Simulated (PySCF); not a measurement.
This PySCF input asks for the NMR shieldings of SMILES [NH](C)[Ge@H]([CH3])[F], C₂H₈FGeN; the geometry comes from GFN2-xTB.

```python
import basis_set_exchange as bse
import numpy as np
from pyscf import gto, dft
from pyscf.prop import nmr

atoms = """
C    -2.168235    0.074174   -0.559053
N    -0.726741   -0.026804   -0.719834
Ge    0.452844    0.193843    0.625200
C     2.312096   -0.020821    0.021190
F     0.209764   -1.071946    1.866534
H    -2.379451    0.811720    0.214361
H    -2.622348    0.409180   -1.494361
H    -2.629924   -0.872585   -0.262533
H    -0.486668   -0.706414   -1.427655
H     0.033718    1.409337    1.406904
H     2.579358    0.763703   -0.679004
H     2.985033    0.021928    0.872174
H     2.436166   -0.984827   -0.465396
"""
names = dict.fromkeys(["C", "N", "Ge", "F", "H"], "pcSseg-1")
basis = {el: gto.basis.parse(bse.get_basis(n, elements=[el], fmt="nwchem")) for el, n in names.items()}
mol = gto.M(atom=atoms, basis=basis, charge=0, verbose=0)
mf = dft.RKS(mol, xc="PBE0")
mf.grids.level = 2
mf.grids.alignment = dft.numint.BLKSIZE   # the property module wants whole blocks of grid points
mf.conv_tol = 1e-9
mf.kernel()

calc = nmr.RKS(mf)   # GIAO
C = mf.mo_coeff
Co = C[:, mf.mo_occ > 0]
resp = mf.gen_response(singlet=True, hermi=2)
def vind(x):   # induced exchange potential for any number of trial vectors
    d = np.einsum("pi,xij,qj->xpq", C, 2 * x.reshape(-1, C.shape[1], Co.shape[1]), Co, optimize=True)
    return np.einsum("xpq,pi,qj->xij", resp(d - d.transpose(0, 2, 1)), C, Co, optimize=True).ravel()
mo1, _ = nmr.rhf.solve_mo1(calc, with_cphf=vind)
sigma = calc.kernel(mo1)
for i, s in enumerate(sigma):   # ppm
    print("%2d %-2s %9.2f" % (i, mol.atom_pure_symbol(i), np.trace(s) / 3))
```

Q: What does it print?

A: 
```
 0 C     151.81
 1 N     221.14
 2 Ge   1259.95
 3 C     186.87
 4 F     347.36
 5 H      28.91
 6 H      28.64
 7 H      28.52
 8 H      30.84
 9 H      26.30
10 H      31.37
11 H      31.04
12 H      31.02
```

These numbers come from an equivalent density-fitted implementation of the same equations, which agrees with the script to about 0.01 ppm for H and up to a few tenths of a ppm for heavy atoms, so last digits may differ.

Relativistic effects, spin–orbit coupling among them, are left out; they matter for Ge and for the light atoms bonded to it.

Size and cost of the density-fitted run: 149 basis functions, 30 s wall time on 1 thread of an Arm Neoverse N1, shared host; peak memory 0.79 GiB.
